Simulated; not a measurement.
Total energies of methyldiphenylsulfonium (C13H13S⁺) from the program at PBE0-D4/def2-SVP, gas phase (1 Eh = 27.2114 eV = 2625.5 kJ/mol). The reference geometry is relaxed at PBE0-D4/def2-SVP.

```xyz
27

C     2.657    0.170   -0.113
S     1.188   -0.744   -0.605
C     0.368   -1.071    0.943
C    -0.322   -0.075    1.635
C    -0.919   -0.406    2.846
C    -0.823   -1.707    3.345
C    -0.138   -2.691    2.635
C     0.462   -2.380    1.416
C     0.162    0.435   -1.452
C    -0.833   -0.125   -2.257
C    -1.695    0.725   -2.943
C    -1.547    2.108   -2.833
C    -0.539    2.650   -2.037
C     0.327    1.815   -1.333
H     2.397    0.998    0.557
H     3.154    0.521   -1.028
H     3.298   -0.553    0.409
H    -0.411    0.937    1.232
H    -1.468    0.356    3.403
H    -1.299   -1.958    4.296
H    -0.074   -3.709    3.024
H     0.991   -3.147    0.845
H    -0.934   -1.209   -2.351
H    -2.478    0.303   -3.575
H    -2.221    2.771   -3.381
H    -0.420    3.732   -1.961
H     1.114    2.253   -0.718
```

```tsv
state	geometry	energy (Eh)
charge 1 singlet	reference	-899.95516
charge 0 doublet	reference	-900.09203
charge 0 doublet	relaxed at PBE0-D4/def2-SVP	-900.10627
```

Task: Work out the vertical electron affinity, to the doublet.

Result: E(charge 1 singlet) − E(charge 0 doublet) = -899.95516 − (-900.09203) = 0.13687 Eh = 3.72 eV.

Task: How much does the charge 0 doublet relax, and what is the adiabatic electron affinity?

Result: Relaxation: -900.09203 − (-900.10627) = 0.01424 Eh = 0.39 eV. Adiabatic electron affinity: 0.15111 Eh = 4.11 eV, without zero-point energy.

Cost: 3 timed runs behind this (PBE0-D4/def2-SVP single point; inputs of 27 atoms) needed 23 to 43 s of wall time each, on 4 threads of Intel Xeon at 2.5 GHz. Launch command: `dft run in.yaml --threads 4 --pin off --events-out ev --progress --plain --max-ram 6963MiB`. The hosts were shared, and the program was a development build.
